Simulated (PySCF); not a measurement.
F2Mg (SMILES [F][Mg][F]), singlet, at a GFN2-xTB geometry (such geometries of metal compounds can be far from the true shape); HF/6-31+G*, ddCOSMO(methanol) (PySCF).

Input for PySCF:
```python
from pyscf import gto, scf, solvent

mol = gto.Mole()
mol.atom = '''
    Mg    0.42349607    0.00261960   -0.06981186
    F    -0.45781640    1.14987996   -0.97478529
    F    -0.10684502   -1.15337276    1.06786777
'''
mol.basis = '6-31+g*'
mol.verbose = 4
mol.build()

mf = scf.RHF(mol)
mf = mf.ddCOSMO()
mf.with_solvent.eps = 32.613
mf.kernel()
```

Q: Write the output that PySCF gives for this input, abridged.

A: 
```
PySCF version 2.14.0

[INPUT] verbose = 4
[INPUT] num. atoms = 3
[INPUT] num. electrons = 30
[INPUT] charge = 0
[INPUT] spin (= nelec alpha-beta = 2S) = 0
[INPUT] symmetry False subgroup None
[INPUT] Mole.unit = angstrom
[INPUT] Symbol           X                Y                Z      unit          X                Y                Z       unit  Magmom
[INPUT]  1 Mg     0.423496070000   0.002619600000  -0.069811860000 AA    0.800291587130   0.004950326556  -0.131925295646 Bohr   0.0
[INPUT]  2 F     -0.457816400000   1.149879960000  -0.974785290000 AA   -0.865147611334   2.172958200526  -1.842077228355 Bohr   0.0
[INPUT]  3 F     -0.106845020000  -1.153372760000   1.067867770000 AA   -0.201907825574  -2.179558635934   2.017977622550 Bohr   0.0

nuclear repulsion = 80.8170424110467
number of shells = 26
number of NR pGTOs = 117
number of NR cGTOs = 58
basis = 6-31+g*
ecp = {}

******** <class 'pyscf.solvent._attach_solvent.ddCOSMORHF'> ********
method = ddCOSMORHF
initial guess = minao
damping factor = 0
level_shift factor = 0
DIIS = <class 'pyscf.scf.diis.CDIIS'>
diis_start_cycle = 1
diis_space = 8
diis_damp = 0
SCF conv_tol = 1e-09
SCF conv_tol_grad = None
SCF max_cycles = 50
direct_scf = True
direct_scf_tol = 1e-13
******** <class 'pyscf.solvent.ddcosmo.ddCOSMO'> ********
lebedev_order = 17 (110 grids per sphere)
lmax = 6
eta = 0.1
eps = 32.613
frozen = False
equilibrium_solvation = False
radial grids:
    Treutler-Ahlrichs [JCP 102, 346 (1995); DOI:10.1063/1.469408] (M4) radial grids

becke partition: Becke, JCP 88, 2547 (1988); DOI:10.1063/1.454033
pruning grids: <function nwchem_prune>
grids dens level: 3
symmetrized grids: False
atomic radii adjust function: <function treutler_atomic_radii_adjust>
Set gradient conv threshold to 3.16228e-05
Initial guess from minao.
tot grids = 47104
ddCOSMO E_diel = -0.00619649156603061
Solvent Energy = -0.00619649156603061
init E= -398.245147030563
  HOMO = -0.643819500732652  LUMO = -0.0861603506588469  gap/eV = 15.17468
ddCOSMO E_diel = -0.0863239203144106
Solvent Energy = -0.0863239203144106
cycle= 1 E= -398.582511515604  delta_E= -0.337  |g|= 0.727  |ddm|=  1.5
  HOMO = -0.427515060040065  LUMO = 0.0304241045031786  gap/eV = 12.46116
ddCOSMO E_diel = -0.0783638268623091
Solvent Energy = -0.0783638268623091
cycle= 2 E= -398.637344224202  delta_E= -0.0548  |g|= 0.493  |ddm|= 0.663
  HOMO = -0.542970180548559  LUMO = 0.029894681948158  gap/eV = 15.58845
ddCOSMO E_diel = -0.082170435436237
Solvent Energy = -0.082170435436237
cycle= 3 E= -398.673889331488  delta_E= -0.0365  |g|= 0.0216  |ddm|= 0.222
  HOMO = -0.541058954673213  LUMO = 0.0300756361978527  gap/eV = 15.54136
ddCOSMO E_diel = -0.0829419423314876
Solvent Energy = -0.0829419423314876
cycle= 4 E= -398.674214511222  delta_E= -0.000325  |g|= 0.00557  |ddm|= 0.035
  HOMO = -0.541003579628895  LUMO = 0.0301163288696924  gap/eV = 15.54096
ddCOSMO E_diel = -0.0832337203750756
Solvent Energy = -0.0832337203750756
cycle= 5 E= -398.6742407129  delta_E= -2.62e-05  |g|= 0.00144  |ddm|= 0.01
  HOMO = -0.540844922230547  LUMO = 0.0301234168455831  gap/eV = 15.53684
ddCOSMO E_diel = -0.0833162183889681
Solvent Energy = -0.0833162183889681
cycle= 6 E= -398.674242168582  delta_E= -1.46e-06  |g|= 0.000164  |ddm|= 0.0029
  HOMO = -0.540845665317078  LUMO = 0.0301234609479923  gap/eV = 15.53686
ddCOSMO E_diel = -0.0833148235632183
Solvent Energy = -0.0833148235632183
cycle= 7 E= -398.674242182452  delta_E= -1.39e-08  |g|= 2.88e-05  |ddm|= 0.000329
  HOMO = -0.540845915715933  LUMO = 0.0301232510156804  gap/eV = 15.53686
ddCOSMO E_diel = -0.083313444477467
Solvent Energy = -0.083313444477467
cycle= 8 E= -398.674242182939  delta_E= -4.87e-10  |g|= 6.54e-06  |ddm|= 5.64e-05
  HOMO = -0.540845166616479  LUMO = 0.0301232673702714  gap/eV = 15.53684
ddCOSMO E_diel = -0.0833132714047441
Solvent Energy = -0.0833132714047441
Extra cycle  E= -398.67424218296  delta_E= -2.08e-11  |g|= 3.13e-06  |ddm|= 8.78e-06
converged SCF energy = -398.67424218296
```
